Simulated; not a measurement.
Reaction (atomization): `[CH3][GaH][O][InH2]` → C• + Ga• + 6 H• + In• + O•

Isolated molecules relaxed with PBE0-D4/def2-TZVP; ΔE leaves out vibrations. CCSD(T)/CBS is the MP2 limit (def2-TZVPP, def2-QZVPP) plus CCSD(T) − MP2 in def2-TZVPP, frozen cores. This one scheme is used for every species, atoms too. For atomizations the MP2-based limit and the directly extrapolated one differ by several kJ/mol either way, and by 10 to 25 for some Ge, Se and Sn compounds, so smaller differences from it don't rank the levels. Functionals use def2-TZVPP. No spin–orbit coupling; open shells (•) take unrestricted orbitals. Spin–orbit coupling would lower the free atoms: a little for C, O; clearly for Ga; strongly for In. Elements past krypton have def2 core potentials. Bonds to Ga, In are less sure, by a few kJ/mol each and by 10 to 20 or more in all where they break to atoms, as the def2 sets lack core-valence functions. Scalar relativity is left out up to krypton. Each species was taken in one conformer, which may not be the lowest.

```csv
level,ΔE (eV)
r2SCAN0,30.24
CCSD/def2-SVP,28.76
CCSD/def2-TZVPP,29.84
CCSD/CBS(def2),30.52
```

**Question.** What does CCSD(T)/CBS give? (An estimate is asked.)

**Answer.** The calculation gave: +30.98 eV. The listed levels differ from it by -0.74, -2.22, -1.14, -0.46 eV.

Largest T1 diagnostic among the species: 0.016.

From PBE to PBE0 (25 % exact exchange), in def2-TZVPP and without D4, ΔE moves by −0.40 eV: exact exchange takes away binding that semilocal exchange gives to molecules. At CCSD(T), def2-SVP lies −1.91 eV from the extrapolated value and def2-TZVPP −0.68 eV: correlation converges slowly with the basis, and small sets miss more of it in the bonded molecule than in its fragments.

Wall times of runs on species here (10 atoms): PBE0-D4/def2-TZVPP single point, 3.9 s; CCSD(T)/def2-SVP single point, 12 s; MP2/def2-QZVPP single point, 26 s; PBE0-D4/def2-TZVP vibrational analysis, 2.8 min; PBE0-D4/def2-TZVP relaxation, 4.5 min; CCSD(T)/def2-TZVPP single point, 4.6 min. They ran on 4 threads of Arm Neoverse V1. The hosts were shared with other jobs. The program was a development build.
